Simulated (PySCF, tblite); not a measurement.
Isomers of C8H11F. All values are computed: GFN2-xTB (tblite) harmonic vibrations without scaling, gas phase. This tight-binding method is rough: wavenumbers can miss measured ones by several per cent, in bad cases by 10 to 20. One conformer each.

Electronic energies: PBE0/pcSseg-1 single points on the GFN2-xTB geometries (PySCF, gas phase).

```csv
SMILES,"electronic energy, lowest = 0 (kJ/mol)"
CC/C(CF)=C1\C=CC1,52.5
C=CC[C@@]1(CF)[C@@H]2C[C@@H]21,125.3
C=C[C@@](F)(C#CC)CC,80.6
C=C=C1CCC[C@H]1CF,0.7
CC(C)C#C/C=C\CF,74.7
C#C[C@@H]1CCCC[C@@H]1F,0.0
```

Question: How do GFN2-xTB zero-point energies change the relative energies?

Answer: 
```csv
SMILES,ZPE (kJ/mol),of it from modes above 1550 cm⁻¹,electronic (kJ/mol),"with ZPE, lowest = 0 (kJ/mol)",lowest mode (cm⁻¹),rings
C#C[C@@H]1CCCC[C@@H]1F,442.0,211.5,0.0,3.4,98,1
C=C=C1CCC[C@H]1CF,437.9,209.6,0.7,0.0,50,1
CC/C(CF)=C1\C=CC1,434.9,218.9,52.5,48.8,29,1
CC(C)C#C/C=C\CF,429.9,222.1,74.7,65.9,11,0
C=C[C@@](F)(C#CC)CC,426.6,224.6,80.6,68.6,9,0
C=CC[C@@]1(CF)[C@@H]2C[C@@H]21,433.2,211.2,125.3,119.9,41,2
```

The zero-point energies span 15.4 kJ/mol, from `C=C[C@@](F)(C#CC)CC` to `C#C[C@@H]1CCCC[C@@H]1F`. With it `C=C=C1CCC[C@H]1CF` becomes the lowest.

Question: And how do the electronic energies of GFN2-xTB itself compare?

Answer: `C#C[C@@H]1CCCC[C@@H]1F` 0.0; `C=C=C1CCC[C@H]1CF` 11.4; `CC/C(CF)=C1\C=CC1` 73.9; `CC(C)C#C/C=C\CF` 96.3; `C=C[C@@](F)(C#CC)CC` 116.6; `C=CC[C@@]1(CF)[C@@H]2C[C@@H]21` 162.3 kJ/mol, lowest = 0. Against the energies above, taken from the same isomer `C#C[C@@H]1CCCC[C@@H]1F`, the largest difference is 37.0 kJ/mol.

Question: What do entropy and thermal enthalpy add at 298.15 K and 1 bar (rigid rotor, harmonic oscillator, one conformer each)?

Answer: 
```csv
SMILES,point group,symmetry number,S (J/(mol K)),H − H(0) (kJ/mol),ZPE + H − H(0) − TS (kJ/mol)
C#C[C@@H]1CCCC[C@@H]1F,C1,1,376.5,25.26,355.0
C=C=C1CCC[C@H]1CF,C1,1,396.9,26.70,346.3
CC/C(CF)=C1\C=CC1,C1,1,416.1,28.47,339.3
C=CC[C@@]1(CF)[C@@H]2C[C@@H]21,C1,1,405.3,27.31,339.7
```

Not tabulated: `CC(C)C#C/C=C\CF` (lowest mode only 10 cm⁻¹); `C=C[C@@](F)(C#CC)CC` (lowest mode only 8 cm⁻¹).

Wall times with 20 atoms in the input: PBE0/pcSseg-1 NMR shielding in PySCF (6 runs), 36 to 88 s each. They ran on one thread of various Arm Neoverse processors. Each time covers all that its run computed. The hosts were shared with other jobs.
